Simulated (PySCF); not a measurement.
Intended: C$_{6}$H$_{12}$O$_{2}$Si (SMILES C=CC(=O)O[Si](C)(C)C), singlet, at a GFN2-xTB geometry, BLYP/STO-3G in PySCF.

PySCF was given this input:
```python
from pyscf import gto, scf, dft

mol = gto.Mole()
mol.atom = '''
    C     3.293177   -0.047959   -0.298071
    C     2.599550   -0.641589    0.662060
    C     1.122965   -0.589806    0.750703
    O     0.499040   -1.133956    1.629472
    O     0.547676    0.105490   -0.218220
    Si   -1.113436    0.334790   -0.372732
    C    -1.166701    1.397374   -1.946118
    C    -1.770836    1.265223    1.150148
    C    -1.968019   -1.347889   -0.607937
    H     2.797114    0.511470   -1.073936
    H     4.368206   -0.100308   -0.340836
    H     3.070904   -1.208630    1.452009
    H    -2.191842    1.644183   -2.197982
    H    -0.624776    2.329221   -1.819520
    H    -0.734255    0.878379   -2.795638
    H    -1.620049    0.677121    2.050820
    H    -2.832078    1.474892    1.063439
    H    -1.256969    2.213451    1.286655
    H    -1.565797   -1.879207   -1.466860
    H    -3.036634   -1.235935   -0.760389
    H    -1.820258   -1.976095    0.265753
'''
mol.basis = 'sto-3g'
mol.charge = 0
mol.spin = 2
mol.verbose = 4
mol.build()

mf = dft.UKS(mol)
mf.xc = 'blyp'
mf.kernel()
```

It wrote (shortened):

```
PySCF version 2.14.0

[INPUT] verbose = 4
[INPUT] num. atoms = 21
[INPUT] num. electrons = 78
[INPUT] charge = 0
[INPUT] spin (= nelec alpha-beta = 2S) = 2
[INPUT] symmetry False subgroup None
[INPUT] Mole.unit = angstrom
[INPUT] Symbol           X                Y                Z      unit          X                Y                Z       unit  Magmom
[...]
nuclear repulsion = 547.263530311184
number of shells = 41
number of NR pGTOs = 183
number of NR cGTOs = 61
basis = sto-3g
ecp = {}

******** <class 'pyscf.dft.uks.UKS'> ********
method = UKS
initial guess = minao
damping factor = 0
level_shift factor = 0
DIIS = <class 'pyscf.scf.diis.CDIIS'>
diis_start_cycle = 1
diis_space = 8
diis_damp = 0
SCF conv_tol = 1e-09
SCF conv_tol_grad = None
SCF max_cycles = 50
direct_scf = True
direct_scf_tol = 1e-13
number electrons alpha = 40  beta = 38
XC library pyscf.dft.libxc version 7.1.2
    S. Lehtola, C. Steigemann, M. J. T. Oliveira, and M. A. L. Marques,  SoftwareX 7, 1–5 (2018)
XC functionals = blyp
    A. D. Becke,  Phys. Rev. A 38, 3098 (1988)
    C. Lee, W. Yang, and R. G. Parr,  Phys. Rev. B 37, 785 (1988)
    B. Miehlich, A. Savin, H. Stoll, and H. Preuss,  Chem. Phys. Lett. 157, 200 (1989)
radial grids:
    Treutler-Ahlrichs [JCP 102, 346 (1995); DOI:10.1063/1.469408] (M4) radial grids

becke partition: Becke, JCP 88, 2547 (1988); DOI:10.1063/1.454033
pruning grids: <function nwchem_prune>
grids dens level: 3
symmetrized grids: False
atomic radii adjust function: <function treutler_atomic_radii_adjust>
small_rho_cutoff = 0
Set gradient conv threshold to 3.16228e-05
tot grids = 249752
init E= -668.092593606283

cycle= 1 E= -666.844217463996  delta_E= 1.25  |g|= 0.632  |ddm|= 4.17

cycle= 2 E= -664.196290320851  delta_E= 2.65  |g|= 1.93  |ddm|= 3.35

cycle= 3 E= -666.943286693002  delta_E= -2.75  |g|= 0.509  |ddm|= 3.02

cycle= 4 E= -666.799457465411  delta_E= 0.144  |g|= 0.703  |ddm|= 1.79

cycle= 5 E= -667.030880202919  delta_E= -0.231  |g|= 0.398  |ddm|= 0.53

cycle= 6 E= -667.094908675373  delta_E= -0.064  |g|= 0.331  |ddm|= 0.443

cycle= 7 E= -667.148124750461  delta_E= -0.0532  |g|= 0.184  |ddm|= 0.234

cycle= 8 E= -667.175850986496  delta_E= -0.0277  |g|= 0.0554  |ddm|= 0.347

cycle= 9 E= -667.17780663013  delta_E= -0.00196  |g|= 0.0184  |ddm|=  0.1

cycle= 10 E= -667.177999364141  delta_E= -0.000193  |g|= 0.00721  |ddm|= 0.032

cycle= 11 E= -667.178034190409  delta_E= -3.48e-05  |g|= 0.00239  |ddm|= 0.0127

cycle= 12 E= -667.178038468458  delta_E= -4.28e-06  |g|= 0.000501  |ddm|= 0.00517

cycle= 13 E= -667.178038669149  delta_E= -2.01e-07  |g|= 0.000147  |ddm|= 0.000919

cycle= 14 E= -667.178038686319  delta_E= -1.72e-08  |g|= 4.07e-05  |ddm|= 0.000321

cycle= 15 E= -667.178038687597  delta_E= -1.28e-09  |g|= 1.17e-05  |ddm|= 8.35e-05

cycle= 16 E= -667.178038687693  delta_E= -9.64e-11  |g|= 4.98e-06  |ddm|= 2.58e-05

Extra cycle  E= -667.178038687655  delta_E= 3.87e-11  |g|= 8.66e-06  |ddm|= 2.69e-05
converged SCF energy = -667.178038687655  <S^2> = 2.0068306  2S+1 = 3.0045503
```

Q: Find the mistake and give the fix.

A: The spin was typed as 2, another state of the same parity. The run ends without an error, but with the wrong result: -667.17804 Eh against -667.31894 Eh for the correct input (88.4 kcal/mol). Signs: electrons (alpha, beta) 40, 38 in place of 39, 39; <S^2> 2.01 in place of 0.00. Mend: spin=0.
```diff
 mol.charge = 0
-mol.spin = 2
+mol.spin = 0
 mol.build()
-mf = dft.UKS(mol)
+mf = dft.RKS(mol)
 mf.xc = 'blyp'
```
